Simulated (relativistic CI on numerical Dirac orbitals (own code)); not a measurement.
**What each ingredient does to the levels of Rg37+**

Base calculation: Dirac-Coulomb-Breit CI, KLI orbitals optimised for each configuration, model QED (radiative potential, 1s self-energy scaled to tabulated hydrogen-like ionisation energies up to Z = 110 and extrapolated), unscaled Slater integrals.

Configurations in the expansion (outside the closed core [Kr] 4d10 4f14): 5s2.5p6.5d6, 5s2.5p6.5d5.5f, 5s2.5p5.5d7, 5s2.5p4.5d8, 5s2.5p6.5d5.5g, 5s2.5p6.5d5.6s, 5s.5p6.5d7, 5s2.5p6.5d4.5f.6s, 5s2.5p6.5d5.6p, 5s2.5p6.5d4.6s2, 5p6.5d8, 5s2.5p6.5d5.6d, 5s2.5p6.5d5.7s, 5s.5p6.5d6.6s, 5s.5p6.5d5.6s2, 5p6.5d7.6s. Levels of other configurations are missing.

Variants: (1) valence Slater integrals scaled by 0.9; (2) configuration mixing switched off; (3) Breit term removed. Shifts of the energy above 5s2.5p6.5d6 3F_4, in cm⁻¹, for the lowest level and the first level of each name with at least 55 % of one term (blank where a level changes its place among those of its configuration and J or its character, or is not in the variant):

```tsv
Level	Base	Δ(1)	Δ(2)	Δ(3)
5s2.5p6.5d6 3F_4	0	0	0	0
5s2.5p6.5d6 3P_0	66932	-5538	+6108	-352
5s2.5p6.5d6 5D_3	274088	+2069	-1445	+4170
5s2.5p6.5d6 3G_5	302071	-1108	-2026	+4662
5s2.5p6.5d6 3H_6	305405	-1543	-3367	+4952
5s2.5p6.5d6 3P_1	354405	-5475	+4520	+4003
5s2.5p6.5d6 3F_3	360934	-6419	+3902	+4262
5s2.5p6.5d6 5D_2	563202	+2514	-1658	+8333
5s2.5p6.5d6 5D_0	568921	+1854	-702	+8182
5s2.5p6.5d6 3H_5	596136	-996	-2844	+9017
5s2.5p6.5d6 1I_6	608360	-2367	-3756	+9358
5s2.5p6.5d6 1S_0	752813	-15615	+10608	+8286
5s2.5p5.5d7 5G°_6	1584749	+10399	-1325	+7314
5s2.5p5.5d7 3P°_0	1606864	+8124	+935	+6630
```

At this charge energies of transitions that change n are usually good to better than 1 %, and those within a shell (Δn = 0) to a few per cent. Terms inside the open d or f shell come out 10 to 20 % too wide with unscaled integrals.

Ionisation energy from the two ground configurations alone: base 1306.06 eV; Breit term removed 1306.76 eV.

LS names give the leading component of a level, which can be under half, so a name can repeat, a term be missing and a line seem to break the LS rules.

Timing: 4 timed runs behind this took 1.4 to 1.7 s of wall time each, on one thread (processor not recorded).
